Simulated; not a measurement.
An input meant for Cu(C2H4)(CN) (C3H4CuN) (charge 0, singlet).

```yaml
crystal:
  periodic: [false, false, false]
  atoms:
    - {symbol: Cu, position_ang: [-0.034731, 0.013814, -0.781091]}
    - {symbol: C, position_ang: [0.437017, -0.601397, 1.112292]}
    - {symbol: C, position_ang: [-0.321902, 0.541102, 1.173279]}
    - {symbol: H, position_ang: [-0.019747, -1.594280, 1.203488]}
    - {symbol: H, position_ang: [1.532227, -0.560688, 1.152646]}
    - {symbol: H, position_ang: [0.143324, 1.530060, 1.263757]}
    - {symbol: H, position_ang: [0.167803, 0.118738, -2.585499]}
    - {symbol: C, position_ang: [-0.132197, 0.068738, -2.635499]}
    - {symbol: N, position_ang: [-0.195484, 0.106085, -3.803357]}
basis:
  gaussian: {orbitals: def2-TZVP}
hamiltonian: {xc: {name: LC-wPBE}, pseudopotentials: {relativity: scalar}}
scf: {lower_state_search: light}
output: {forces: true}
```

```sh
$ dft run in.yaml --threads 4 --pin off --events-out ev --progress --plain --max-ram 3916MiB
```

It prints (some lines left out):

```
Functional definition: LC-wPBE
1324 factors; their error is unknown
370 factors; integrals over basis functions are off by at most 2.5e-5 eV
mean field evaluation 1: about -49491.2914 eV, gradient 1.0e2 eV
mean field evaluation 2: about -49220.6322 eV, gradient 2.7e2 eV
mean field evaluation 4: about -49508.7615 eV, gradient 7.5e1 eV
mean field evaluation 8: about -49520.0599 eV, gradient 3.4e0 eV
mean field evaluation 16: about -49520.0686 eV, gradient 5.0e-2 eV
mean field -49520.06858129 eV, -1819.8289544544 hartree, gradient 3.0e-5 eV, S^2 0.000000; 0 other end points of the search recorded, 0 dependent functions left out
reference -49520.06858130 eV, -1819.8289544547 hartree; 29, 29 occupied and 164, 164 virtual orbitals, 1324 factors
Total energy: -49520.06858130 eV, -1819.8289544547 hartree
Relativity: scalar
Atom 0 at    -0.034731     0.013814    -0.781091 Å, force    -1.040609     0.246145     0.700871 eV/Å
Atom 1 at     0.437017    -0.601397     1.112292 Å, force     0.762130     1.051621     0.405478 eV/Å
Atom 2 at    -0.321902     0.541102     1.173279 Å, force    -0.754328    -0.723476    -1.269087 eV/Å
Atom 3 at    -0.019747    -1.594280     1.203488 Å, force     0.077577     0.181036    -0.419216 eV/Å
Atom 4 at     1.532227    -0.560688     1.152646 Å, force     0.079301    -0.428243     0.653636 eV/Å
Atom 5 at     0.143324     1.530060     1.263757 Å, force     0.649171    -0.338673     0.047756 eV/Å
Atom 6 at     0.167803     0.118738    -2.585499 Å, force   576.660477    95.743971   102.501535 eV/Å
Atom 7 at    -0.132197     0.068738    -2.635499 Å, force  -574.659805   -95.269322  -106.674540 eV/Å
Atom 8 at    -0.195484     0.106085    -3.803357 Å, force    -1.773915    -0.463059     4.053567 eV/Å
Dipole moment:     0.470674    -0.142934    -0.816144 e Å
```

(1) Something in this input is off. What?

## Answers

(1) One atom was put on top of another. The calculation finished and met its thresholds. The result belongs to that input, not to the species as meant.

Run time: the run behind this (9 atoms in its input) needed 2.5 s on 4 threads of Arm Neoverse V2. The host was shared, and the program was a development build.
